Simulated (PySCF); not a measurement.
C$_{4}$H$_{5}$ (SMILES C=[C]C=C), doublet (typed; the unrestricted solution is spin-contaminated), at a GFN2-xTB geometry.

Input for PySCF:
```python
from pyscf import gto, scf

mol = gto.Mole()
mol.atom = '''
    C     0.846922    1.666202   -0.087472
    C     0.098797    0.626242    0.042347
    C    -0.689093   -0.455535    0.180704
    C    -0.314503   -1.747230   -0.104834
    H     1.478742    2.032736    0.712299
    H     0.890577    2.241590   -1.004097
    H    -1.695126   -0.277397    0.547122
    H     0.671379   -1.971071   -0.469908
    H    -0.998312   -2.563934    0.030112
'''
mol.basis = 'def2-svpd'
mol.charge = 0
mol.spin = 1
mol.verbose = 4
mol.max_memory = 1800
mol.build()

mf = scf.UHF(mol)
mf = mf.density_fit(auxbasis='def2-universal-jkfit')
mf.kernel()
```

**Question.** What does this run give for the total energy, <S^2>, number of basis functions?

**Answer.** 
```
Property                         Result
-------------------------  ------------
total energy               -154.1843 Eh
<S^2>                             1.035
number of basis functions           120
```

These values belong to the state on which the SCF converged, which isn't shown to be the lowest.
